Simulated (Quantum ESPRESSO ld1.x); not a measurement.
The numbers below are computed, except where a source is named.
Problem. Species: Am III. Configuration: [Hg] 5f7 6p4 6f2 (not the ground configuration). Level of theory: Dirac Kohn-Sham, OLYP, spin-unpolarised, spherical densities, point nucleus; open shells fill j = l - 1/2 first (ld1.x of Quantum ESPRESSO 7.5). Some entries of the table are withheld. Estimate them.

orbital  occ.  eigenvalue (hartree)  <r^2> (bohr^2)  <1/r> (bohr^-1)
1s1/2       2              -4606.63       0.0002382            130.7
2s1/2       2              -872.007        0.003492              (1)
2p1/2       2              -841.438        0.002391            33.10
2p3/2       4              -676.142        0.003552            23.65
3s1/2       2              -223.119         0.02262              (2)
3p1/2       2              -209.291         0.02026            11.92
3p3/2       4              -170.865         0.02635            9.417
3d3/2       4              -149.398         0.01968            9.324
3d5/2       6              -141.745         0.02128            8.837
4s1/2       2              -58.5999          0.1042            5.163
4p1/2       2              -52.3242          0.1035              (3)
4p3/2       4              -42.1330          0.1303              (4)
4d3/2       4                   (5)          0.1285            4.010
4d5/2       6                   (6)          0.1368            3.838
4f5/2       6              -17.4159          0.1279            3.585
4f7/2       8              -16.9186          0.1319            3.521
5s1/2       2              -13.8960          0.4387            2.313
5p1/2       2              -11.4029          0.4735            2.198
5p3/2       4              -8.89614          0.5972            1.874
5d3/2       4              -5.27098          0.7437              (7)
5d5/2       6              -4.89859          0.7961              (8)
6s1/2       2              -2.82955           2.085           0.9781
6p1/2       2              -2.08831           2.548           0.8754
6p3/2       2              -1.65869           3.308           0.7495
5f5/2       6              -1.07269           1.800            1.077
5f7/2       1              -1.02606           1.892            1.051
6d3/2       0              -0.80061           6.071           0.5507
6d5/2       0              -0.76107           6.563           0.5285
7s1/2       0              -0.74800           11.05           0.4069
7p1/2       0              -0.57269           15.13           0.3430
7p3/2       0              -0.50552           18.78           0.3025
6f5/2       2              -0.26040           29.84           0.2359
6f7/2       0              -0.25853           30.35           0.2344
7f5/2       0              -0.13823             (9)           0.1276
7f7/2       0              -0.13750            (10)           0.1269

Solution. 
(1) 2s1/2 <1/r> (bohr^-1): 33.25
(2) 3s1/2 <1/r> (bohr^-1): 12.04
(3) 4p1/2 <1/r> (bohr^-1): 5.045
(4) 4p3/2 <1/r> (bohr^-1): 4.185
(5) 4d3/2 eigenvalue (hartree): -32.2693
(6) 4d5/2 eigenvalue (hartree): -30.4147
(7) 5d3/2 <1/r> (bohr^-1): 1.652
(8) 5d5/2 <1/r> (bohr^-1): 1.586
(9) 7f5/2 <r^2> (bohr^2): 114.6
(10) 7f7/2 <r^2> (bohr^2): 115.7

The calculation behind this took 1.6 s on one thread (processor not recorded).
